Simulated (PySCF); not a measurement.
## Relativistic effects on the NMR shieldings of (Me)2Hf(OSiH2)2O

Cartesian coordinates in Å; atom numbers follow the order of the lines, from 1:
```xyz
18

Hf   -0.159    0.740    0.008
C    -0.365    2.002   -1.812
C    -0.497    2.001    1.808
O     1.565   -0.179    0.065
Si    1.974   -1.794    0.061
O     0.567   -2.678    0.017
Si   -1.078   -2.444   -0.038
O    -1.360   -0.802   -0.028
H    -1.414    2.304   -1.985
H     0.222    2.935   -1.698
H    -0.012    1.514   -2.737
H     0.332    2.719    1.955
H    -0.600    1.433    2.749
H    -1.420    2.600    1.690
H     2.780   -2.104   -1.151
H     2.717   -2.127    1.305
H    -1.697   -3.067    1.163
H    -1.612   -3.036   -1.293
```

Calculated values (PySCF integrals, density fitting): GIAO shieldings, PBE0/pcSseg-1 (x2c-TZVPall-2c with s functions decontracted on Hf, pcSseg-1 with s functions decontracted on Si), isolated molecule, Gaussian nuclear model, structure from PBE0-D3(BJ)/def2-SVP.

Equivalent atoms are averaged.

Isotropic shieldings, scalar-relativistic X2C:
```json
{"atoms": "Hf1", "σ (ppm)": "2642"}
{"atoms": "Si5/Si7", "σ (ppm)": "390.0"}
{"atoms": "O4/O8", "σ (ppm)": "32.9"}
{"atoms": "O6", "σ (ppm)": "234.5"}
{"atoms": "C2/C3", "σ (ppm)": "161.4"}
{"atoms": "H9/H10/H11/H12/H13/H14", "σ (ppm)": "30.83"}
{"atoms": "H15/H16/H17/H18", "σ (ppm)": "26.11"}
```

Q: Give the shieldings of the two-component calculation and the changes.

A: 
```tsv
atoms	place against the nearest atom past Zn	spin change	σ, full (ppm)
Hf1	itself	+3068	5710
Si5/Si7	2 bonds away	+14.7	404.8
O4/O8	bonded	-22.1	10.8
O6	3 bonds away	+0.8	235.4
C2/C3	bonded	-31.1	130.3
H9/H10/H11/H12/H13/H14	2 bonds away	0.00	30.83
H15/H16/H17/H18	3 bonds away	-0.29	25.82
```

Spin change: spin–orbit X2C less spin-free X2C; at a heavy nucleus it also holds the spin-dependent field terms, which shield all compounds of the element alike (a few ppm at F already). Among H and C the largest spin change is at C2/C3 (bonded): deshielded by 31.1 ppm, so its chemical shift rises against a spin-free estimate.

Q: How much does spin–orbit coupling lower the total energy, and what happens to the HOMO–LUMO gap?

A: With screened-nuclear spin–orbit coupling the energy falls by 267.2 eV, nearly all of it in the cores of the heavy atoms; the gap goes from 6.98 to 6.96 eV.

Time and hardware: of two timed runs behind this (inputs of 18 atoms), the shorter took 4.3 min of wall time and the longer 16 min, on one thread of Arm Neoverse V1. The hosts were shared with other jobs.
